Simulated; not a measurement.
Species: SiHBr, charge 0, singlet. The singlet is the ground state. SiHBr (SMILES [SiH]Br).
B3LYP-D3(BJ)/def2-TZVP minimum from the program:
```
Si
H 1 1.5241
Br 1 2.2668 2 94.17
```
Charge 0, spin multiplicity 1.

Total energies in def2-TZVPP, 12 correlated electrons, 19 frozen orbitals. Radicals and triplets start from unrestricted determinants; spin-orbit coupling is neglected. Cores are frozen in correlated methods (noble-gas shells, and filled d and f shells in the p block). No relativity. Spin-orbit terms, left out, reach several kcal/mol for Br and I, and more for heavier atoms. The restricted determinant of HBrSi ([SiH]Br, singlet) is unstable towards broken spin symmetry. UCCSD(T) starts from the broken-symmetry unrestricted determinant (⟨S²⟩ = 0.28), the other rows from the restricted one.

| method | program | energy (Eh) | minus CCSDT(Q) (mEh) |
|---|---|---|---|
| HF | unnamed code | -2861.93214 | 307.61 |
| MP2 | unnamed code | -2862.19312 | 46.63 |
| CCSD | unnamed code | -2862.22559 | 14.15 |
| CCSD(T) | unnamed code | -2862.23800 | 1.75 |
| UCCSD(T) | unnamed code | -2862.23779 | 1.95 |
| CCSDT(Q) | unnamed code | -2862.23975 | 0.00 |

Rough core times of the program's runs on a shared machine: CCSD(T) under 20 s, UCCSD(T) 30 s, CCSDT(Q) 3 min.
